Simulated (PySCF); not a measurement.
3-hydroxypyridine, C5H5NO.
Atom-mapped SMILES: `[OH:1][c:2]1[cH:3][cH:4][cH:5][n:6][cH:7]1` (hydrogens: H8 on O1; H9 on C3; H10 on C4; H11 on C5; H12 on C7)

The same species was optimised twice, with GFN2-xTB and with PBE0-D3(BJ)/def2-SVP (PySCF), and the same property calculations (PySCF, gas phase) were run on both structures.

```tsv
coordinate	GFN2-xTB	PBE0-D3(BJ)/def2-SVP	change
O1–C2 (Å)	1.357	1.346	-0.011
C5–N6 (Å)	1.321	1.330	+0.009
C2–C7 (Å)	1.393	1.401	+0.008
C4–C5 (Å)	1.388	1.396	+0.008
C3–C4 (Å)	1.382	1.389	+0.007
N6–C7 (Å)	1.319	1.326	+0.007
C2–C3 (Å)	1.393	1.397	+0.004
C3–C4–C5 (°)	118.7	119.2	+0.5
C4–C5–N6 (°)	123.0	122.6	-0.4
C2–C3–C4 (°)	118.6	118.3	-0.3
C2–C7–N6 (°)	123.3	123.5	+0.2
O1–C2–C3 (°)	119.2	119.0	-0.2
C3–C2–C7 (°)	117.9	118.0	+0.1
C5–N6–C7 (°)	118.6	118.5	-0.1
O1–C2–C7 (°)	122.9	122.9	0.0
```

Rotational constants: A = 5906, B = 2713, C = 1859 MHz (GFN2-xTB) against A = 5851, B = 2704, C = 1850 MHz (PBE0-D3(BJ)/def2-SVP). Point groups within 0.08 Å: Cs and Cs.

On the GFN2-xTB structure: HOMO (eV) -6.99 [PBE0/pcSseg-1]; LUMO (eV) -0.78 [PBE0/pcSseg-1]; dipole (D) 1.30 [PBE0/pcSseg-1]; GIAO shielding of O1 (ppm) 226.8 [PBE0/pcSseg-1]; GIAO shielding of C2 (ppm) 27.7 [PBE0/pcSseg-1]; GIAO shielding of C3 (ppm) 60.2 [PBE0/pcSseg-1]; GIAO shielding of C4 (ppm) 57.8 [PBE0/pcSseg-1]; GIAO shielding of C5 (ppm) 39.4 [PBE0/pcSseg-1]; GIAO shielding of N6 (ppm) -97.0 [PBE0/pcSseg-1]; GIAO shielding of C7 (ppm) 46.4 [PBE0/pcSseg-1].

Q: What do these properties become on the PBE0-D3(BJ)/def2-SVP structure?

A: 
```
                                    property          level  on GFN2-xTB  on PBE0-D3(BJ)/def2-SVP  change
                                   HOMO (eV)  PBE0/pcSseg-1        -6.99                    -6.96   +0.03
                                   LUMO (eV)  PBE0/pcSseg-1        -0.78                    -0.82   -0.04
                                  dipole (D)  PBE0/pcSseg-1         1.30                     1.36   +0.06
energy, GFN2-xTB geometry as zero (kcal/mol)  PBE0/pcSseg-1          0.0                     -0.2    -0.2
                  GIAO shielding of O1 (ppm)  PBE0/pcSseg-1        226.8                    226.5    -0.3
                  GIAO shielding of C2 (ppm)  PBE0/pcSseg-1         27.7                     27.1    -0.6
                  GIAO shielding of C3 (ppm)  PBE0/pcSseg-1         60.2                     58.9    -1.3
                  GIAO shielding of C4 (ppm)  PBE0/pcSseg-1         57.8                     55.1    -2.7
                  GIAO shielding of C5 (ppm)  PBE0/pcSseg-1         39.4                     37.4    -2.0
                  GIAO shielding of N6 (ppm)  PBE0/pcSseg-1        -97.0                   -101.5    -4.5
                  GIAO shielding of C7 (ppm)  PBE0/pcSseg-1         46.4                     44.8    -1.6
```

The heavy atoms differ by 0.007 Å rms after alignment. Among bonds between heavy atoms O1–C2 changes most (-0.011 Å). Changes are differences of the printed values. Neither structure is proved a minimum here.

Conformer computed: `[OH:1][c:2]1[cH:3][cH:4][cH:5][n:6][cH:7]1`: H–O1–C2–C3 180°.

Wall time of the runs with 12 atoms in the input: PBE0/pcSseg-1 NMR shielding (2 runs), 14 s each; PBE0-D3(BJ)/def2-SVP geometry optimisation, 34 s. They ran on one thread (processor not recorded). This isn't a like-for-like benchmark.
